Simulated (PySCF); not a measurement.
Se(SH)(SMe) (CH4S2Se), SMILES S([Se]S)C. Atoms are numbered in the order given.

```xyz
8

Se     0.0351     0.1172     0.8481
S      0.3960     2.0095    -0.3083
H      1.7601     2.0077    -0.2206
S      0.2446    -1.5318    -0.6113
C     -1.3633    -1.5110    -1.4809
H     -2.2031    -1.6755    -0.7795
H     -1.3266    -2.3397    -2.2169
H     -1.4918    -0.5526    -2.0200
```
Charge 0, spin multiplicity 1.

Geometry: PBE-D3(BJ)/def2-SVP. The structure was generated by enumeration, and PubChem lists no compound with its InChIKey, so it may never have been made. Other conformers were not sampled.

These are M06-2X/def2-TZVP (PySCF) values and carry that method's errors.

Atomic charges (e):

| atom | Mulliken | meta-Löwdin |
|---|---|---|
| Se1 | 0.01 | 0.10 |
| S2 | -0.21 | ___ |
| H3 | 0.18 | ___ |
| S4 | -0.06 | ___ |
| C5 | -0.40 | -0.39 |
| H6 | 0.16 | 0.13 |
| H7 | 0.16 | 0.13 |
| H8 | 0.17 | 0.13 |

Problem. Some entries are withheld; supply them. (Estimate from the structure and the level; the computed values follow.)

Solution. 
- S2, meta-Löwdin: -0.18
- H3, meta-Löwdin: 0.10
- S4, meta-Löwdin: -0.03

Problem. Give the Mayer and Wiberg (Löwdin basis) orders of the bonds. (The exact figures need the calculation; the answer reports its results.)

Solution. 
```json
[
 {"bond": "Se1–S2", "Mayer": "1.10", "Wiberg": "1.61"},
 {"bond": "S2–H3", "Mayer": "0.94", "Wiberg": "1.06"},
 {"bond": "Se1–S4", "Mayer": "1.15", "Wiberg": "1.61"},
 {"bond": "S4–C5", "Mayer": "1.01", "Wiberg": "1.49"},
 {"bond": "C5–H6", "Mayer": "0.96", "Wiberg": "0.94"},
 {"bond": "C5–H7", "Mayer": "0.95", "Wiberg": "0.93"},
 {"bond": "C5–H8", "Mayer": "0.95", "Wiberg": "0.94"}
]
```
